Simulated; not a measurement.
Program: an electronic-structure code. Geometries: PBE0-D4/def2-TZVP. ΔE: electronic, gas phase. CBS: MP2 limit from def2 TZ/QZ plus the TZ coupled-cluster correction, frozen cores. Functionals use def2-TZVPP. B3LYP here is the variant with VWN-RPA as its local correlation; programs differ in this. Scalar relativity is left out up to krypton. One conformer a species, not always the lowest.

Reaction (ligand exchange at a B–C bond): `BC[SiH2]BO` + `C[NH][ZnH]` → `B[N](C)[ZnH]` + `C[SiH2]BO`

```tsv
level	ΔE (kJ/mol)	difference from CCSD(T)/CBS
r2SCAN-D4	-139.0	2.4
PBE0-D4	-137.3	4.1
ωB97M-V	-140.0	1.4
B2PLYP	-145.3	-3.9
PBE0	-137.5	3.9
B3LYP	-143.9	-2.5
HF/def2-TZVPP	-149.6	-8.2
HF/def2-QZVPP	-149.1	-7.7
MP2/CBS(def2)	-140.1	1.3
CCSD/CBS(def2)	-141.0	0.4
CCSD(T)/CBS	-141.4	0
```

Largest T1 diagnostic among the species: 0.016.

Wall times of runs on species here: CCSD(T)/def2-TZVPP single point (2 runs), 3.1 to 7.1 min each. They ran on 2 to 4 threads of Arm Neoverse V1 or Arm Neoverse V2. Shared hosts; development build.
